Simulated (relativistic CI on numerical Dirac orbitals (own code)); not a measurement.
# Line list: Electric-dipole lines, Md72+

Method of calculation: Dirac-Coulomb-Breit CI, orbitals from a KLI potential per configuration, QED by a radiative potential, unscaled Slater integrals (own radial code, finite nucleus).

Configurations in the expansion (outside the closed core [Ar]): 3d¹⁰4s, 3d¹⁰4p, 3d¹⁰4d, 3d¹⁰4f, 3d¹⁰5s, 3d¹⁰5p, 3d¹⁰5d, 3d¹⁰5f, 3d¹⁰5g, 3d⁹4p², 3d⁹4s², 3d⁸4s4p², 3d¹⁰6s, 3d⁹4p4d, 3d¹⁰6p, 3d⁹4s4p, 3d¹⁰6d, 3d⁹4p4f, 3d⁸4s4d², 3d¹⁰6f, 3d⁹4d², 3d⁸4s4f², 3d⁹4d4f, 3d¹⁰7s, 3d⁹4s4d, 3d⁹4f², 3d⁹4s4f, 3d¹⁰8s, 3d⁸4s²4p, 3d⁹4s5s, 3d⁸4s²4d, 3d⁹4s5p, 3d⁸4s²4f, 3d⁸4s4p4d, 3d⁹4s5d, 3d⁹4s5f. Levels of other configurations are missing.

```tsv
λ vac (nm)	Lower	Upper	A (s⁻¹)	E lower (eV)	E upper (eV)
0.25284	3d¹⁰4s ²S1/2 [1]	3d⁹4s4f ²P°3/2 [200]	7.73e+14	0.00	4903.74
0.25302	3d¹⁰4p ²P°1/2 [2]	3d⁹4p4f ²P1/2 [255]	1.59e+15	176.51	5076.61
0.25311	3d¹⁰4s ²S1/2 [1]	3d⁹4s4f ²P°1/2 [197]	1.52e+15	0.00	4898.42
0.25326	3d¹⁰4s ²S1/2 [1]	3d⁹4s4f ²P°3/2 [195]	7.35e+14	0.00	4895.47
0.25333	3d¹⁰4p ²P°1/2 [2]	3d⁹4p4f ²D3/2 [252]	1.60e+15	176.51	5070.77
0.26668	3d¹⁰4p ²P°3/2 [3]	3d⁹4p4f ²S1/2 [355]	1.14e+15	716.35	5365.60
0.26676	3d¹⁰4s ²S1/2 [1]	3d⁹4s4f ²P°1/2 [142]	1.12e+15	0.00	4647.77
0.26689	3d¹⁰4s ²S1/2 [1]	3d⁹4s4f ²P°3/2 [141]	1.15e+15	0.00	4645.51
0.26693	3d¹⁰4p ²P°3/2 [3]	3d⁹4p4f ²D5/2 [354]	1.14e+15	716.35	5361.19
0.26704	3d¹⁰4p ²P°1/2 [2]	3d⁹4p4f ²D3/2 [187]	1.19e+15	176.51	4819.37
0.26706	3d¹⁰4p ²P°3/2 [3]	3d⁹4p4f ²P3/2 [353]	9.92e+14	716.35	5358.92
0.26708	3d¹⁰4p ²P°1/2 [2]	3d⁹4p4f ²P1/2 [186]	1.20e+15	176.51	4818.77
0.42743	3d¹⁰4d ²D5/2 [5]	3d¹⁰6f ²F°7/2 [40]	4.40e+13	1066.64	3967.34
0.56373	3d¹⁰4p ²P°3/2 [3]	3d¹⁰5d ²D5/2 [12]	3.76e+13	716.35	2915.71
0.59944	3d¹⁰4d ²D3/2 [4]	3d¹⁰5f ²F°5/2 [13]	6.93e+13	960.87	3029.19
0.62594	3d¹⁰4d ²D5/2 [5]	3d¹⁰5f ²F°7/2 [14]	7.52e+13	1066.64	3047.42
0.69228	3d¹⁰4f ²F°5/2 [6]	3d¹⁰5g ²G7/2 [15]	1.27e+14	1319.12	3110.07
0.70194	3d¹⁰4f ²F°7/2 [7]	3d¹⁰5g ²G9/2 [16]	1.30e+14	1352.08	3118.39
0.73560	3d¹⁰4p ²P°3/2 [3]	3d¹⁰5s ²S1/2 [8]	4.95e+13	716.35	2401.84
1.1343	3d¹⁰5d ²D3/2 [11]	3d¹⁰6f ²F°5/2 [35]	1.64e+13	2863.52	3956.54
1.1790	3d¹⁰5d ²D5/2 [12]	3d¹⁰6f ²F°7/2 [40]	1.84e+13	2915.71	3967.34
1.5606	3d⁹4p² ²D5/2 [24]	3d⁹4p4d ²D°5/2 [86]	1.39e+13	3611.11	4405.57
1.5623	3d⁹4s4p ²F°5/2 [20]	3d⁹4s4d ⁴F7/2 [58]	7.93e+12	3428.74	4222.34
1.5695	3d⁹4p² ²D5/2 [24]	3d⁹4p4d ²F°7/2 [85]	1.35e+13	3611.11	4401.05
1.5703	3d⁹4s4p ²F°5/2 [27]	3d⁹4s4d ²G7/2 [107]	1.37e+13	3720.05	4509.61
1.5722	3d⁹4s4p ²F°7/2 [19]	3d⁹4s4d ²G9/2 [55]	1.37e+13	3427.58	4216.18
1.5807	3d¹⁰4p ²P°1/2 [2]	3d¹⁰4d ²D3/2 [4]	9.86e+12	176.51	960.87
1.7038	3d⁹4s² ²D5/2 [17]	3d⁹4s4p ²D°5/2 [43]	1.12e+13	3262.54	3990.23
1.7074	3d⁹4s4p ⁴D°5/2 [18]	3d⁹4p² ⁴D7/2 [44]	5.91e+12	3415.09	4141.26
1.7109	3d⁹4s² ²D5/2 [17]	3d⁹4s4p ²P°3/2 [42]	1.13e+13	3262.54	3987.19
1.7129	3d⁹4s² ²D3/2 [22]	3d⁹4s4p ²F°5/2 [65]	1.11e+13	3554.75	4278.57
1.7149	3d⁹4s² ²D5/2 [17]	3d⁹4s4p ²F°7/2 [41]	1.12e+13	3262.54	3985.54
1.7291	3d⁹4s4d ²G9/2 [55]	3d⁹4p4d ²H°11/2 [209]	1.18e+13	4216.18	4933.24
1.7308	3d¹⁰4s ²S1/2 [1]	3d¹⁰4p ²P°3/2 [3]	8.00e+12	0.00	716.35
1.7320	3d⁹4s4p ²F°7/2 [19]	3d⁹4p² ²G9/2 [45]	4.59e+12	3427.58	4143.43
1.7571	3d⁹4s4p ²F°7/2 [41]	3d⁹4p² ⁴F9/2 [147]	8.73e+12	3985.54	4691.15
3.2964	3d¹⁰5p ²P°1/2 [9]	3d¹⁰5d ²D3/2 [11]	3.18e+12	2487.40	2863.52
3.4608	3d¹⁰4d ²D3/2 [4]	3d¹⁰4f ²F°5/2 [6]	8.69e+11	960.87	1319.12
3.5394	3d¹⁰4p ²P°3/2 [3]	3d¹⁰4d ²D5/2 [5]	1.18e+12	716.35	1066.64
3.6126	3d¹⁰5s ²S1/2 [8]	3d¹⁰5p ²P°3/2 [10]	2.44e+12	2401.84	2745.04
4.3437	3d¹⁰4d ²D5/2 [5]	3d¹⁰4f ²F°7/2 [7]	4.76e+11	1066.64	1352.08
5.9294	3d¹⁰6p ²P°1/2 [25]	3d¹⁰6d ²D3/2 [31]	1.22e+12	3655.95	3865.05
7.2647	3d¹⁰5p ²P°3/2 [10]	3d¹⁰5d ²D5/2 [12]	3.99e+11	2745.04	2915.71
7.4840	3d¹⁰5d ²D3/2 [11]	3d¹⁰5f ²F°5/2 [13]	3.13e+11	2863.52	3029.19
9.4133	3d¹⁰5d ²D5/2 [12]	3d¹⁰5f ²F°7/2 [14]	1.70e+11	2915.71	3047.42
```

Terms are leading LS components. Brackets give the number of a level in order of energy, since labels repeat. The list gives strong lines, with weight on those to low levels, without lines whose two gauges differ by over a factor of 2.5, among the lowest 400 of 3396 levels, so that lines to higher ones, which can be the strongest, are missing. Levels whose partners in the same complex of configurations lie outside the list can be far off, and so can their lines. Rates are taken at the computed energies, electric ones in the length gauge.

At this charge energies of transitions that change n are usually good to better than 1 %, and those within a shell (Δn = 0) to a few per cent.

(1) From the table, what is the radiative lifetime of 3d¹⁰6f ²F°7/2?

Answers

(1) The listed rates from this level add up to about 6.24e+13 s⁻¹, 99 % of its decay; with all channels τ = 1.58e-14 s.

LS names give the leading component of a level, which can be under half, so a name can repeat, a term be missing and a line seem to break the LS rules.

Time and hardware: the calculation behind this needed 4.1 s of wall time on one thread (processor not recorded).
